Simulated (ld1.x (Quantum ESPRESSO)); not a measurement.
**Pseudopotential generation for Dy: TM, PBE, scalar-relativistic.**

```
Element                 : dysprosium
Generator               : ld1.x (Quantum ESPRESSO) 7.5
Type                    : norm-conserving Troullier–Martins (Kleinman–Bylander form)
Functional              : PBE
Relativity              : scalar-relativistic
Frozen core             : [Kr] 4d10 4f9
Valence charge          : 11
Reference configuration : 5s2 5p6 5d1 6s1.5 6p0.5
Partial waves           : 5s (bound): rc 1.90 bohr; 5d (bound): rc 2.55 bohr; 5p (bound): rc 1.45 bohr
Local potential         : the p channel
Core correction         : none
```

Occupied shells without a wave of their own: 6p, 6s. They enter only through the test configuration that unscreens the potential.

All-electron outer shells of the reference configuration (PBE, scalar-relativistic, ld1.x):

```
shell  level (eV)  outermost node (bohr)  outermost maximum (bohr)
   4d     -160.77                   0.26                      0.53
   5s      -53.52                   0.63                      1.14
   5p      -29.20                   0.67                      1.30
   4f       -9.87                      –                      0.53
   6s       -4.67                   1.54                      3.27
   5d       -2.85                   0.76                      1.91
   6p       -1.65                   1.86                      4.42
```

Problem. Estimate the cutoffs (Ry, on a coarse ladder) from which the occupation-weighted sum of valence levels, in a spherical-Bessel basis at the reference potential, stays within 10 and 1 mRy of its value at 400 Ry.

Solution. 70 Ry and 100 Ry.

Problem. Does the potential have ghost states?

Solution. No extra level below or beside the all-electron valence levels (s, d, p, f tested).

Problem. Which valence shell sets the plane-wave cutoff?

Solution. 5p: its level needs 80 Ry to come within 1 mRy, against 50 Ry for 5s.

Problem. Tests: 5s2 5p6 5d1 6s2 6p0; 5s2 5p6 5d1 6s1 6p0; 5s2 5p6 5d1 6s0 6p0; 5s2 5p6 5d1 6s1.5 6p0; 5s2 5p6 5d1 6s0 6p1; 5s2 5p6 5d2 6s0 6p0; 5s1 5p6 5d1 6s2 6p0. Which has the largest error in its energy relative to the reference configuration, and how large is it?

Solution. 5s2 5p6 5d1 6s0 6p0, with -598 meV (all-electron minus pseudo) on +17.78 eV.

The calculation behind this took 2 s of wall time on one thread (processor not recorded).
